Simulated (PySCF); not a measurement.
PySCF input (PW6B95/def2-TZVPD):

```python
from pyscf import gto, scf, dft

mol = gto.M(
    atom='''
    Ga    0.30374815    0.11982264    0.09043944
    F    -0.68066706    0.93279515   -1.13588949
    F    -0.36557658   -1.34551759    0.82437587
    ''',
    basis='def2-tzvpd',
    charge=0,
    spin=1,
    verbose=4,
)

mf = dft.UKS(mol, xc='pw6b95').density_fit(auxbasis='def2-universal-jkfit')
mf.grids.level = 3
mf.conv_tol = 1e-9
mf.max_cycle = 100
mf.max_memory = 1500
mf.kernel()
if not mf.converged:
    mf = mf.newton()
    mf.kernel(mf.make_rdm1())
for _ in range(2):
    mo, _, stable, _ = mf.stability(return_status=True)
    if stable:
        break
    mf.kernel(mf.make_rdm1(mo, mf.mo_occ))
mf.analyze()
```

Output:

```
PySCF version 2.14.0

[INPUT] verbose = 4
[INPUT] num. atoms = 3
[INPUT] num. electrons = 49
[INPUT] charge = 0
[INPUT] spin (= nelec alpha-beta = 2S) = 1
[INPUT] symmetry False subgroup None
[INPUT] Mole.unit = angstrom
[INPUT] Symbol           X                Y                Z      unit          X                Y                Z       unit  Magmom
[INPUT]  1 Ga     0.303748150000   0.119822640000   0.090439440000 AA    0.574000814343   0.226431973122   0.170905772459 Bohr   0.0
[INPUT]  2 F     -0.680667060000   0.932795150000  -1.135889490000 AA   -1.286274325413   1.762727363823  -2.146520043872 Bohr   0.0
[INPUT]  3 F     -0.365576580000  -1.345517590000   0.824375870000 AA   -0.690839613755  -2.542659740885   1.557844618000 Bohr   0.0

nuclear repulsion = 180.982921017953
number of shells = 46
number of NR pGTOs = 216
number of NR cGTOs = 134
basis = def2-tzvpd
ecp = {}

******** <class 'pyscf.df.df_jk.DFUKS'> ********
method = DFUKS
initial guess = minao
damping factor = 0
level_shift factor = 0
DIIS = <class 'pyscf.scf.diis.CDIIS'>
diis_start_cycle = 1
diis_space = 8
diis_damp = 0
SCF conv_tol = 1e-09
SCF conv_tol_grad = None
SCF max_cycles = 100
direct_scf = False
number electrons alpha = 25  beta = 24
XC library pyscf.dft.libxc version 7.1.2
    S. Lehtola, C. Steigemann, M. J. T. Oliveira, and M. A. L. Marques,  SoftwareX 7, 1–5 (2018)
XC functionals = pw6b95
    Y. Zhao and D. G. Truhlar,  J. Phys. Chem. A 109, 5656 (2005)
radial grids:
    Treutler-Ahlrichs [JCP 102, 346 (1995); DOI:10.1063/1.469408] (M4) radial grids

becke partition: Becke, JCP 88, 2547 (1988); DOI:10.1063/1.454033
pruning grids: <function nwchem_prune>
grids dens level: 3
symmetrized grids: False
atomic radii adjust function: <function treutler_atomic_radii_adjust>
small_rho_cutoff = 0
Set gradient conv threshold to 3.16228e-05
tot grids = 49432
******** <class 'pyscf.df.df.DF'> ********
auxbasis = def2-universal-jkfit
init E= -2125.29721338596
  alpha nocc = 25  HOMO = -0.225173672035815  LUMO = -0.0427473233908946
  beta  nocc = 24  HOMO = -0.523740241742042  LUMO = -0.225173672035815

WARN: HOMO -0.225173672035815 >= LUMO -0.225173672035815

cycle= 1 E= -2125.63906351174  delta_E= -0.342  |g|= 0.813  |ddm|= 1.13
  alpha nocc = 25  HOMO = -0.219176254665205  LUMO = -0.0551952457544829
[...]
  beta  nocc = 24  HOMO = -0.415489719042943  LUMO = -0.169090750695823
  HOMO = -0.290885264746  LUMO = -0.169090750696  gap/eV = 3.31420
Extra cycle  E= -2125.8403005196  delta_E= 3.92e-10  |g|= 4.31e-05  |ddm|= 2.98e-05
converged SCF energy = -2125.8403005196  <S^2> = 0.75218248  2S+1 = 2.0021813
uhf_internal: lowest eigs of H = [0.32091579 0.32618603 0.33365281]
<class 'pyscf.df.df_jk.DFUKS'> wavefunction is stable in the internal stability analysis
**** SCF Summaries ****
Total Energy =                       -2125.840300519603261
Nuclear Repulsion Energy =             180.982921017953117
One-electron Energy =                -3324.449070572480196
Two-electron Energy =                 1017.625849034923476
Two-electron Coulomb Energy =         1114.899749009033712
DFT Exchange-Correlation Energy =      -97.273899974110265
HOMO-LUMO gap [eV] =                     3.314197536949161
**** MO energy ****
                             alpha | beta                alpha | beta
MO #1   energy= -373.395499712428  | -373.393974347992  occ= 1 | 1
MO #2   energy= -46.1999011730732  | -46.1986507778818  occ= 1 | 1
MO #3   energy= -40.9136876069723  | -40.9132675780994  occ= 1 | 1
MO #4   energy= -40.9114255748927  | -40.9103306589393  occ= 1 | 1
MO #5   energy= -40.9097096663952  | -40.9084717336524  occ= 1 | 1
MO #6   energy= -24.8478169932996  | -24.8432932549384  occ= 1 | 1
MO #7   energy= -24.8477856038515  | -24.843261924974   occ= 1 | 1
MO #8   energy= -5.63768757262201  | -5.63425193694881  occ= 1 | 1
MO #9   energy= -3.908812855712    | -3.90599124292065  occ= 1 | 1
MO #10  energy= -3.90275835854926  | -3.8992489838841   occ= 1 | 1
MO #11  energy= -3.89820934394456  | -3.89752353641444  occ= 1 | 1
MO #12  energy= -1.19340455252387  | -1.18184397788484  occ= 1 | 1
MO #13  energy= -1.1891169117872   | -1.17757305250599  occ= 1 | 1
MO #14  energy= -0.929570314179962 | -0.925457102627612 occ= 1 | 1
MO #15  energy= -0.929315156535769 | -0.925024724940582 occ= 1 | 1
MO #16  energy= -0.927182020927035 | -0.924992288339368 occ= 1 | 1
MO #17  energy= -0.920936747547887 | -0.916794629198877 occ= 1 | 1
MO #18  energy= -0.917749709168138 | -0.914507644345889 occ= 1 | 1
MO #19  energy= -0.525076958132219 | -0.502954992023042 occ= 1 | 1
MO #20  energy= -0.470417921839065 | -0.44284338388139  occ= 1 | 1
MO #21  energy= -0.438018037234802 | -0.433751911785834 occ= 1 | 1
MO #22  energy= -0.437969854722475 | -0.428628686155252 occ= 1 | 1
MO #23  energy= -0.423400948090774 | -0.4198102273797   occ= 1 | 1
MO #24  energy= -0.419567027857904 | -0.415489719042943 occ= 1 | 1
MO #25  energy= -0.290885264746422 | -0.169090750695823 occ= 1 | 0
MO #26  energy= -0.0648812004802508 | -0.0426443743008846 occ= 0 | 0
MO #27  energy= 0.00257083185540644 | 0.0145813045440859 occ= 0 | 0
MO #28  energy= 0.0133598302286117 | 0.0271795691308087 occ= 0 | 0
MO #29  energy= 0.0220061835524133 | 0.0406605276006072 occ= 0 | 0
MO #30  energy= 0.0767437381905784 | 0.08417224512536   occ= 0 | 0
MO #31  energy= 0.0771589732702661 | 0.0872734494774324 occ= 0 | 0
MO #32  energy= 0.0815576126327722 | 0.088842312452627  occ= 0 | 0
MO #33  energy= 0.0845624474955489 | 0.0919975666027414 occ= 0 | 0
MO #34  energy= 0.0903999913984223 | 0.0990100603408091 occ= 0 | 0
MO #35  energy= 0.119574931316486  | 0.126977823354754  occ= 0 | 0
MO #36  energy= 0.124093362919737  | 0.137580495832674  occ= 0 | 0
MO #37  energy= 0.13429064621334   | 0.152326217044839  occ= 0 | 0
MO #38  energy= 0.174328443753812  | 0.182123704078319  occ= 0 | 0
MO #39  energy= 0.179705453279078  | 0.186246372999404  occ= 0 | 0
MO #40  energy= 0.185450488009647  | 0.190480240781569  occ= 0 | 0
MO #41  energy= 0.267876149500369  | 0.277495827916774  occ= 0 | 0
MO #42  energy= 0.272496724780699  | 0.286032774614222  occ= 0 | 0
MO #43  energy= 0.274191828401534  | 0.286574319462175  occ= 0 | 0
MO #44  energy= 0.290277511302798  | 0.301044119653199  occ= 0 | 0
MO #45  energy= 0.294011529152867  | 0.301573174028304  occ= 0 | 0
MO #46  energy= 0.30253328672106   | 0.31083686090947   occ= 0 | 0
MO #47  energy= 0.323130121008255  | 0.328716216233475  occ= 0 | 0
MO #48  energy= 0.341677601878292  | 0.345650285840212  occ= 0 | 0
MO #49  energy= 0.345168301437629  | 0.354978603940037  occ= 0 | 0
MO #50  energy= 0.424749281797332  | 0.43556548661504   occ= 0 | 0
MO #51  energy= 0.468669571547345  | 0.479456866458174  occ= 0 | 0
MO #52  energy= 0.502652541787881  | 0.506041523543683  occ= 0 | 0
MO #53  energy= 0.531099677766452  | 0.535081130800923  occ= 0 | 0
MO #54  energy= 0.573086573155953  | 0.574362611161923  occ= 0 | 0
MO #55  energy= 0.574440098439721  | 0.576067377291132  occ= 0 | 0
MO #56  energy= 0.647457699156847  | 0.64977279432425   occ= 0 | 0
MO #57  energy= 0.65489943441744   | 0.661993511113397  occ= 0 | 0
MO #58  energy= 0.658424581994589  | 0.662653885295757  occ= 0 | 0
MO #59  energy= 0.668056601753984  | 0.670933946412905  occ= 0 | 0
MO #60  energy= 0.712631501673596  | 0.716907866549958  occ= 0 | 0
MO #61  energy= 0.715239378252215  | 0.71879884451873   occ= 0 | 0
MO #62  energy= 0.80038913959482   | 0.80768415714421   occ= 0 | 0
MO #63  energy= 0.826553105683712  | 0.829989374643162  occ= 0 | 0
MO #64  energy= 0.83776800524645   | 0.840578658302068  occ= 0 | 0
MO #65  energy= 0.865194371415888  | 0.878827587879387  occ= 0 | 0
MO #66  energy= 0.882731503093113  | 0.906120236148904  occ= 0 | 0
MO #67  energy= 0.914748975518336  | 0.936049402512207  occ= 0 | 0
MO #68  energy= 0.932339268444891  | 0.95083998895232   occ= 0 | 0
MO #69  energy= 0.937531354499261  | 0.960961992237755  occ= 0 | 0
MO #70  energy= 0.964344930301285  | 0.988051764332159  occ= 0 | 0
MO #71  energy= 1.03607788937082   | 1.05057863885794   occ= 0 | 0
MO #72  energy= 1.04060422488615   | 1.05643031687443   occ= 0 | 0
MO #73  energy= 1.08022515295829   | 1.0879455272774    occ= 0 | 0
MO #74  energy= 1.11963203548414   | 1.12342622601723   occ= 0 | 0
MO #75  energy= 1.15744667010267   | 1.17254108273878   occ= 0 | 0
MO #76  energy= 1.18074759893183   | 1.18770792087433   occ= 0 | 0
MO #77  energy= 1.20646147374685   | 1.22144035121559   occ= 0 | 0
MO #78  energy= 1.25673223969712   | 1.26853440920127   occ= 0 | 0
MO #79  energy= 1.27521505180466   | 1.28246157951522   occ= 0 | 0
MO #80  energy= 1.31205957180779   | 1.3246425891532    occ= 0 | 0
MO #81  energy= 1.44952059332318   | 1.46736772906202   occ= 0 | 0
MO #82  energy= 2.20203853613013   | 2.2147908816276    occ= 0 | 0
MO #83  energy= 2.2310855781702    | 2.24684341199765   occ= 0 | 0
MO #84  energy= 2.2469201298279    | 2.25253263364351   occ= 0 | 0
MO #85  energy= 2.26154955760502   | 2.26744721366031   occ= 0 | 0
MO #86  energy= 2.29345671509682   | 2.29604149491099   occ= 0 | 0
MO #87  energy= 2.32607109236724   | 2.33655186487606   occ= 0 | 0
MO #88  energy= 2.33042834505958   | 2.34209811639191   occ= 0 | 0
MO #89  energy= 2.34288028069789   | 2.35356560364038   occ= 0 | 0
MO #90  energy= 2.35434278994517   | 2.36573487941647   occ= 0 | 0
MO #91  energy= 2.37256626885833   | 2.38027067073228   occ= 0 | 0
MO #92  energy= 2.38494929925325   | 2.39641732511819   occ= 0 | 0
MO #93  energy= 2.45554748823686   | 2.46326143447721   occ= 0 | 0
MO #94  energy= 2.56713178284395   | 2.57716902907246   occ= 0 | 0
MO #95  energy= 2.69499573151023   | 2.70458543953139   occ= 0 | 0
MO #96  energy= 2.76704824855032   | 2.77658866688434   occ= 0 | 0
MO #97  energy= 3.29041641665179   | 3.29705986889933   occ= 0 | 0
MO #98  energy= 3.38259987753728   | 3.3883926214469    occ= 0 | 0
MO #99  energy= 3.40873131893057   | 3.41492565128427   occ= 0 | 0
MO #100 energy= 3.41303880541618   | 3.42440578111418   occ= 0 | 0
MO #101 energy= 3.43013735883661   | 3.43287923502879   occ= 0 | 0
MO #102 energy= 3.50622741853209   | 3.51754605257729   occ= 0 | 0
MO #103 energy= 3.72520124880602   | 3.73547318676861   occ= 0 | 0
MO #104 energy= 3.74337013708377   | 3.75633165782433   occ= 0 | 0
[...]
```

It need not be the lowest isomer of its formula.
